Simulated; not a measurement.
`BCC(O)[SiH3]` + `N=C(O)Cl` → `BOC(=N)Cl` + `CC(O)[SiH3]`  (ligand exchange at a B–C bond)

Isolated molecules relaxed with PBE0-D4/def2-TZVP; ΔE leaves out vibrations. CCSD(T)/CBS is the MP2 limit (def2-TZVPP, def2-QZVPP) plus CCSD(T) − MP2 in def2-TZVPP, frozen cores. Each species was taken in one conformer, which may not be the lowest.

```json
{"species": "`BCC(O)[SiH3]`", "CCSD(T)/CBS(def2) energy (Eh)": "-470.52601"}
{"species": "`N=C(O)Cl`", "CCSD(T)/CBS(def2) energy (Eh)": "-628.89533"}
{"species": "`BOC(=N)Cl`", "CCSD(T)/CBS(def2) energy (Eh)": "-654.30551"}
{"species": "`CC(O)[SiH3]`", "CCSD(T)/CBS(def2) energy (Eh)": "-445.15454"}
```

Question: Work out ΔE.

Answer: ΔE = (-654.30551) + (-445.15454) − (-470.52601) − (-628.89533) = -0.03871 Eh = -24.3 kcal/mol.

Largest T1 diagnostic among the species: 0.014.

In def2-TZVPP, CCSD(T) changes the Hartree–Fock value by +1.1 kcal/mol (the triples alone add +0.0 kcal/mol) and MP2 changes it by +1.5 kcal/mol.

Wall-clock times of runs on species here: PBE0-D4/def2-TZVP vibrational analysis (3 runs), 58 s to 3.9 min each. They ran on 2 to 4 threads of various Arm Neoverse and Intel Xeon processors. Shared hosts; development build.
